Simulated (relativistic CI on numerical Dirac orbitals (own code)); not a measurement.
Inner-shell lines of I37+

These numbers are calculated, not measured: Dirac-Coulomb-Breit CI, separate exchange-only KLI orbitals for each configuration, a model potential for QED, unscaled Slater integrals (own radial code, finite nucleus).

Configurations in the expansion (outside the closed core 1s2 2p6): 2s2 3s2 3p4, 2s 3s2 3p5, 2s 3s2 3p4 4p, 2s 3s 3p6, 2s 3s 3p5 4p, 2s2 3s 3p5. Levels of other configurations are missing.

The table holds the strongest lines. The upper levels have an inner-shell vacancy. Auger decay, open to those above the ionisation limit, is not computed, and radiative decays to configurations outside the model are missing too. Absolute energies can be off by a few tenths of a per cent, so close lines can change order. LS names give the leading component, which can be well under half, for lower levels too. Brackets number the levels in order of energy.

```csv
E (eV),Upper,Lower,A (s⁻¹),gA (s⁻¹)
4586.3,2s 3s2 3p5 3P°_2 [10],2s2 3s2 3p4 1D_2 [4],4.48e+13,2.24e+14
4586.9,2s 3s2 3p5 3P°_1 [13],2s2 3s2 3p4 3P_0 [5],7.08e+13,2.12e+14
4590.3,2s 3s2 3p5 1P°_1 [11],2s2 3s2 3p4 1D_2 [4],9.74e+13,2.92e+14
4593.5,2s 3s2 3p5 3P°_2 [10],2s2 3s2 3p4 3P_1 [3],5.36e+13,2.68e+14
4653.6,2s 3s2 3p5 1P°_1 [11],2s2 3s2 3p4 1S_0 [2],5.89e+13,1.77e+14
4662.4,2s 3s2 3p5 3P°_1 [13],2s2 3s2 3p4 1D_2 [4],1.60e+14,4.79e+14
4663.1,2s 3s2 3p5 3P°_2 [10],2s2 3s2 3p4 3P_2 [1],9.83e+13,4.91e+14
4667.0,2s 3s2 3p5 1P°_1 [11],2s2 3s2 3p4 3P_2 [1],1.35e+14,4.06e+14
4667.9,2s 3s2 3p5 3P°_0 [12],2s2 3s2 3p4 3P_1 [3],1.79e+14,1.79e+14
4668.1,2s 3s 3p6 3S_1 [14],2s2 3s 3p5 3P°_2 [6],1.49e+14,4.48e+14
5854.0,2s 3s 3p5 4p 3D_3 [57],2s2 3s 3p5 3P°_2 [6],2.21e+13,1.55e+14
5863.1,2s 3s2 3p4 4p 3D°_3 [17],2s2 3s2 3p4 3P_2 [1],2.27e+13,1.59e+14
5866.2,2s 3s2 3p4 4p 3F°_3 [36],2s2 3s2 3p4 1D_2 [4],2.49e+13,1.74e+14
5881.9,2s 3s 3p5 4p 3P_2 [65],2s2 3s 3p5 3P°_2 [6],3.56e+13,1.78e+14
5883.2,2s 3s 3p5 4p 5P_3 [66],2s2 3s 3p5 3P°_2 [6],2.22e+13,1.56e+14
5894.3,2s 3s2 3p4 4p 3P°_2 [25],2s2 3s2 3p4 3P_2 [1],3.95e+13,1.97e+14
5895.1,2s 3s2 3p4 4p 3D°_2 [42],2s2 3s2 3p4 3P_1 [3],3.22e+13,1.61e+14
5895.6,2s 3s2 3p4 4p 3D°_3 [27],2s2 3s2 3p4 3P_2 [1],3.43e+13,2.40e+14
5896.0,2s 3s2 3p4 4p 1F°_3 [48],2s2 3s2 3p4 1D_2 [4],4.62e+13,3.24e+14
5899.4,2s 3s2 3p4 4p 1D°_2 [51],2s2 3s2 3p4 1D_2 [4],3.31e+13,1.66e+14
```

Timing: the run behind this took 0.45 s (wall time) on one thread (processor not recorded).
